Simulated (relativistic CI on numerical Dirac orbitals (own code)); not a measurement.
**Calculated levels, Lv92+**

Calculated at this level of theory: Dirac-Coulomb-Breit CI, KLI orbitals optimised for each configuration, a model potential for QED, unscaled Slater integrals (own radial code, finite nucleus).

CI space (outside the closed core [Ne]): 3s2.3p6.3d6, 3s2.3p5.3d7, 3s2.3p4.3d8, 3s.3p6.3d7, 3p6.3d8, 3s2.3p6.3d5.4s, 3s.3p5.3d8, 3s2.3p6.3d5.4p, 3s2.3p6.3d5.4d, 3s2.3p4.3d7.4s, 3s2.3p5.3d6.4s, 3s2.3p6.3d5.4f, 3s2.3p6.3d4.4s2, 3s2.3p6.3d5.5s, 3s2.3p5.3d5.4s2, 3s.3p6.3d6.4s. Levels of other configurations are missing.

The lowest level is 3s2.3p6.3d6 3F_4, with 43 % of that term; Hund's rules for 3s2.3p6.3d6 give 5D with J = 4, of which the calculation keeps J, while another term leads.

```csv
No.,Configuration,Term,J,E (10³ cm⁻¹),%,Landé g,Lifetime (s)
1,3s2.3p6.3d6,3F,4,0.0,43,1.177,
2,3s2.3p6.3d6,3P,2,137.9,34,1.185,6.04e+00
3,3s2.3p6.3d6,3P,0,457.9,60,,2.28e-02
4,3s2.3p6.3d6,5D,4,4569.3,47,1.164,5.21e-10
5,3s2.3p6.3d6,5D,3,4585.0,50,1.262,4.42e-10
6,3s2.3p6.3d6,3H,6,4636.2,61,1.069,4.20e-06
7,3s2.3p6.3d6,3G,5,4657.2,63,1.107,2.48e-09
8,3s2.3p6.3d6,5D,1,4669.2,37,1.155,3.77e-10
9,3s2.3p6.3d6,3F,2,4796.7,46,0.996,8.71e-10
10,3s2.3p6.3d6,3D,3,4811.7,35,1.052,1.75e-09
11,3s2.3p6.3d6,3P,0,4934.3,48,,1.76e-07
12,3s2.3p6.3d6,1G,4,5020.1,52,1.031,8.30e-08
13,3s2.3p6.3d6,3F,3,5055.5,60,1.035,2.43e-09
14,3s2.3p6.3d6,3P,1,5071.0,78,1.291,1.05e-09
15,3s2.3p6.3d6,1D,2,5072.9,35,1.095,8.58e-09
16,3s2.3p6.3d6,5D,2,9233.9,66,1.378,2.34e-10
17,3s2.3p6.3d6,5D,0,9270.7,68,,2.06e-10
18,3s2.3p6.3d6,3H,4,9275.9,42,1.089,3.16e-10
19,3s2.3p6.3d6,3H,5,9321.4,63,1.061,5.04e-10
20,3s2.3p6.3d6,5D,3,9330.4,41,1.183,3.22e-10
21,3s2.3p6.3d6,1I,6,9336.7,61,1.031,9.46e-10
22,3p5.3d7(4F),5G°,6,9382.4,52,1.210,1.04e-11
23,3s2.3p6.3d6,3F,3,9454.2,42,0.975,4.52e-10
24,3s2.3p6.3d6,1G,4,9470.5,47,1.009,7.00e-10
25,3s2.3p6.3d6,3D,1,9476.8,51,0.957,3.72e-10
26,3s2.3p6.3d6,3F,2,9518.2,35,1.028,6.00e-10
27,3p5.3d7(2G),3G°,5,9532.8,47,1.192,3.91e-13
28,3p5.3d7(2D),3P°,0,9573.0,61,,1.02e-11
29,3p5.3d7(2P),3D°,3,9583.5,49,1.201,8.09e-13
30,3s2.3p6.3d6,3F,2,9709.8,62,0.891,3.82e-10
31,3s2.3p6.3d6,3F,4,9775.1,64,1.137,6.42e-10
32,3p5.3d7(2P),3P°,2,9798.7,34,1.228,7.94e-13
33,3p5.3d7(2D),3F°,4,9804.5,56,1.222,4.93e-12
34,3p5.3d7(2D),3P°,2,9973.8,34,1.189,1.37e-13
35,3s2.3p6.3d6,1D,2,10020.6,67,1.030,8.18e-10
36,3p5.3d7(4F),3F°,4,10042.3,43,1.173,7.32e-14
37,3p5.3d7(2D),3D°,3,10081.5,50,1.188,2.20e-13
38,3p5.3d7(2D),3D°,3,10236.5,40,1.202,5.55e-14
39,3p5.3d7(2P),1P°,1,10265.1,31,1.197,1.23e-13
40,3s2.3p6.3d6,1S,0,10309.2,74,,6.99e-10
41,3p5.3d7(2D),3P°,1,10461.9,33,1.119,5.37e-14
42,3s2.3p6.3d6,3P,1,13973.1,54,1.471,1.66e-10
43,3p5.3d7(4F),5G°,5,14055.2,56,1.203,1.15e-12
44,3p5.3d7(4F),5G°,6,14089.5,36,1.150,1.37e-12
45,3s2.3p6.3d6,1G,4,14101.1,31,1.013,2.57e-10
46,3p5.3d7(4F),5F°,4,14188.6,29,1.168,4.71e-13
47,3s2.3p6.3d6,1D,2,14207.1,25,1.135,2.59e-10
48,3s2.3p6.3d6,3F,3,14242.7,34,1.046,2.63e-10
49,3p5.3d7(4P),5D°,3,14261.8,21,1.138,4.42e-13
50,3p5.3d7(4F),3D°,2,14265.4,37,1.245,3.35e-13
51,3p5.3d7(2H),3I°,7,14269.9,100,1.109,1.50e-12
52,3p5.3d7(4P),5D°,4,14308.3,46,1.261,4.28e-13
53,3p5.3d7(4P),3P°,1,14321.9,56,1.495,3.26e-13
54,3p5.3d7(4P),5S°,2,14402.4,26,1.286,3.40e-13
55,3p5.3d7(2F),3F°,4,14408.5,32,1.164,1.48e-13
56,3p5.3d7(2H),3H°,5,14417.9,39,1.115,1.47e-13
57,3p5.3d7(4P),3D°,3,14468.9,30,1.328,1.13e-13
58,3p5.3d7(2F),3G°,5,14478.2,56,1.096,3.51e-13
59,3p5.3d7(2F),3F°,3,14478.9,38,1.101,2.79e-13
60,3p5.3d7(2H),3H°,6,14486.2,61,1.084,1.17e-13
61,3p5.3d7(2F),1G°,4,14496.8,42,1.071,3.43e-13
62,3p5.3d7(2G),3F°,2,14604.6,43,0.940,9.86e-14
63,3p5.3d7(4P),3D°,1,14633.2,52,0.749,9.80e-14
64,3p5.3d7(2D),3D°,2,14754.3,45,1.054,1.79e-13
65,3p5.3d7(2H),3G°,3,14794.3,28,1.112,6.91e-14
66,3p5.3d7(2D),3P°,0,14800.0,63,,5.75e-14
67,3p5.3d7(4F),3F°,3,14826.7,43,1.086,7.77e-14
68,3p5.3d7(2F),3D°,2,14828.0,24,1.285,6.51e-14
69,3p5.3d7(2H),3G°,5,14852.8,41,1.062,5.52e-14
70,3p5.3d7(2F),3F°,4,14866.7,48,1.104,5.75e-14
```

Energies count from the lowest computed level; ° marks odd parity; lifetimes are radiative, by E1, M1, E2, M2 decay to levels of this space only. Percentages are summed over parent terms; the parents shown are those of the largest component, closed shells are left out there.

The mean weight of the leading LS term, summed over parents, in these 70 levels is 47 %, and that of the leading jj configuration (from the same eigenvectors) 100 %, so jj coupling describes them better and the LS labels are nominal.

At this charge energies of transitions that change n are usually good to better than 1 %, and those within a shell (Δn = 0) to a few per cent.

LS names give the leading component of a level, which can be under half, so a name can repeat, a term be missing and a line seem to break the LS rules.

Time and hardware: the run behind this took 1.7 s of wall time on one thread (processor not recorded).
